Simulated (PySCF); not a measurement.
Zn, charge +1, doublet; M062X/6-31G*, IEF-PCM(toluene) (PySCF).

The PySCF input:
```python
from pyscf import gto, scf, dft, solvent

mol = gto.Mole()
mol.atom = '''
    Zn    0.000000    0.000000    0.000000
'''
mol.basis = '6-31g*'
mol.charge = 1
mol.spin = 1
mol.verbose = 3
mol.build()

mf = dft.UKS(mol)
mf.xc = 'm062x'
mf = mf.PCM()
mf.with_solvent.method = 'IEF-PCM'
mf.with_solvent.eps = 2.3741
mf.kernel()
mf.analyze()
```

What the program printed (banner, timings and long lists left out):

```
WARN: PCM is an experimental feature. It is still in testing.
Features and APIs may be changed in the future.

converged SCF energy = -1778.8020819206  <S^2> = 0.75000107  2S+1 = 2.0000011
**** MO energy ****
                             alpha | beta                alpha | beta
MO #1   energy= -349.448846351913  | -349.446743167366  occ= 1 | 1
MO #2   energy= -42.9803482568547  | -42.9771574797691  occ= 1 | 1
MO #3   energy= -37.9675045319852  | -37.9662237494776  occ= 1 | 1
MO #4   energy= -37.9675045319852  | -37.9662237494775  occ= 1 | 1
MO #5   energy= -37.9675045319852  | -37.9662237494775  occ= 1 | 1
MO #6   energy= -5.15082575968569  | -5.14287310694577  occ= 1 | 1
MO #7   energy= -3.52676663548955  | -3.52319480547366  occ= 1 | 1
MO #8   energy= -3.52676663548954  | -3.52319480547364  occ= 1 | 1
MO #9   energy= -3.52676663548953  | -3.52319480547364  occ= 1 | 1
MO #10  energy= -0.697008817398883 | -0.695297051144715 occ= 1 | 1
MO #11  energy= -0.697008817398882 | -0.695297051144711 occ= 1 | 1
MO #12  energy= -0.697008736268049 | -0.695296971511331 occ= 1 | 1
MO #13  energy= -0.697008736268047 | -0.695296971511327 occ= 1 | 1
MO #14  energy= -0.697008736268043 | -0.695296971511325 occ= 1 | 1
MO #15  energy= -0.373905342423436 | -0.121566994275494 occ= 1 | 0
MO #16  energy= -0.0630020806883321 | 0.159760389053585  occ= 0 | 0
MO #17  energy= -0.0630020806883258 | 0.159760389053831  occ= 0 | 0
MO #18  energy= -0.0630020806883234 | 0.159760389053843  occ= 0 | 0
MO #19  energy= 0.103383947553024  | 0.302978414598427  occ= 0 | 0
MO #20  energy= 0.166205055440055  | 0.30297841459861   occ= 0 | 0
MO #21  energy= 0.166205055440093  | 0.302978414598664  occ= 0 | 0
MO #22  energy= 0.166205055440102  | 0.348129833097835  occ= 0 | 0
MO #23  energy= 2.07341918080959   | 2.07537718231347   occ= 0 | 0

To work with the spin densities directly, `use mulliken_meta_spin()` only printing them here.

 ** Mulliken spin pop alpha/beta on meta-lowdin orthogonal AOs **
 ** Mulliken Spin Density (per atom)  **
spin density of  0 Zn =      1.00000
 ** Mulliken pop alpha/beta on meta-lowdin orthogonal AOs **
 ** Mulliken atomic charges   ( Nelec_alpha | Nelec_beta ) **
charge of  0Zn =      1.00000  (    15.00000     14.00000 )

WARN: System has nonzero charge 1; the dipole moment is origin-dependent.
Location of origin: [0. 0. 0.]

Dipole moment(X, Y, Z, Debye):  0.00000,  0.00000,  0.00000
```
